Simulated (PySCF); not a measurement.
H2MgS (SMILES [MgH][SH]), singlet, at a GFN2-xTB geometry (such geometries of metal compounds can be far from the true shape).

Here is a job for PySCF.
```python
from pyscf import gto, scf

mol = gto.Mole()
mol.atom = '''
    Mg   -0.691255   -0.655444   -0.818307
    H    -1.555053   -0.880556   -2.158411
    S     0.565074    0.569376    0.650983
    H     0.808934   -0.364135    1.562378
'''
mol.basis = 'cc-pv(d+d)z'
mol.charge = 0
mol.spin = 0
mol.verbose = 4
mol.max_memory = 1800
mol.build()

mf = scf.RHF(mol)
mf = mf.density_fit(auxbasis='def2-universal-jkfit')
mf.kernel()
```

### Question
What does this run give for the HOMO-LUMO gap, dipole moment, Mulliken (on the basis functions themselves) charges in atom order, number of basis functions, total energy, HOMO energy?

### Answer

```json
{
  "HOMO-LUMO gap": "10.29 eV",
  "dipole_moment": "3.03 D",
  "Mulliken (on the basis functions themselves) charges in atom order": "Mg1 0.60, H2 -0.24, S3 -0.42, H4 0.06",
  "number_of_basis_functions": "56",
  "total_energy": "-598.3327 Eh",
  "HOMO energy": "-9.58 eV"
}
```
